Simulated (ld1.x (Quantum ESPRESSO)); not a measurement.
# Scattering properties, RRKJ potential for neptunium

```
Element                 : Np (Z = 93)
Generator               : ld1.x (Quantum ESPRESSO) 7.5
Type                    : norm-conserving RRKJ (Kleinman–Bylander form)
Functional              : LDA (PZ)
Relativity              : scalar-relativistic
Frozen core             : [Xe] 4f14 5d10
Valence charge          : 15
Reference configuration : 5f4 6s2 6p6 6d1 7s2 7p0
Partial waves           : 6s (bound): rc 2.30 bohr; 6p (bound): rc 2.10 bohr; 6d (bound): rc 3.30 bohr; 5f (bound): rc 1.50 bohr
Local potential         : all-electron potential smoothed inside 2.35 bohr (lloc = -2)
Core correction         : none
```

Occupied shells without a wave of their own: 7s. They enter only through the test configuration that unscreens the potential.

The phase is arctan(r·u′/u) with u = r·R(r), unwrapped; energies in Ry, scanned from -6 to 5 Ry. A pole is an energy at which the radial function vanishes at the test radius. The pseudo phase is shifted by a multiple of π to meet the all-electron one at the reference energy, and phase errors are pseudo minus all-electron; the curves can meet again beyond the range given. Levels narrower than the energy grid can be missing from the lists of poles. n/a: not evaluated, since a narrow level or a reset projector energy made the automatic matching unsafe.

| channel | radius (bohr) | reference energy (Ry) | poles, all-electron | poles, pseudo | unbroken range about the reference energy with phases within 0.05 rad | phase error 1 Ry above the reference energy (rad) |
| --- | --- | --- | --- | --- | --- | --- |
| s | 3.62 | -3.69 | 0.92 | -0.14, 2.89 | n/a | n/a |
| p | 3.62 | -1.77 | -1.72, 2.15 | -1.68, 1.63, 4.24 | not even at the reference energy | +0.003 |
| d | 3.62 | -0.18 | 0.29, 4.10 | 0.33, 4.01 | not even at the reference energy | +0.009 |
| f | 3.62 | -0.32 | -0.29, 2.54 | -0.25, 2.78 | not even at the reference energy | +0.050 |

An occupied level of the Bessel-basis test differs from the generator's by 0.04 Ry, so cutoffs and ghosts were not judged. The potential misses its own reference levels by up to 2.9 eV, so it is not fit for use.

Phases in the f channel:

```tsv
E (Ry)	all-electron	pseudo
-6.00	1.461	1.461
-5.74	1.459	1.459
-5.48	1.456	1.456
-5.22	1.454	1.454
-4.96	1.451	1.451
-4.70	1.448	1.448
-4.44	1.444	1.445
-4.18	1.441	1.441
-3.92	1.437	1.437
-3.66	1.433	1.433
-3.40	1.428	1.429
-3.14	1.423	1.423
-2.88	1.417	1.418
-2.62	1.411	1.411
-2.36	1.403	1.404
-2.10	1.394	1.395
-1.84	1.384	1.385
-1.58	1.371	1.373
-1.32	1.356	1.357
-1.06	1.335	1.337
-0.80	1.304	1.308
-0.54	1.230	1.245
-0.28	-1.607	-1.340
-0.02	-1.847	-1.832
0.24	-1.938	-1.923
0.50	-2.066	-2.038
0.76	-2.327	-2.256
1.02	-3.006	-2.791
1.28	-3.939	-3.732
1.54	-4.346	-4.250
1.80	-4.518	-4.461
2.06	-4.611	-4.568
2.32	-4.672	-4.635
2.58	-4.719	-4.683
2.84	-4.760	-4.721
3.10	-4.800	-4.754
3.36	-4.846	-4.787
3.62	-4.906	-4.822
3.88	-5.001	-4.863
4.14	-5.196	-4.919
4.40	-5.792	-5.006
4.66	-6.985	-5.171
4.92	-7.448	-5.602
```

The calculation behind this took 5.6 s of wall time on one thread (processor not recorded).
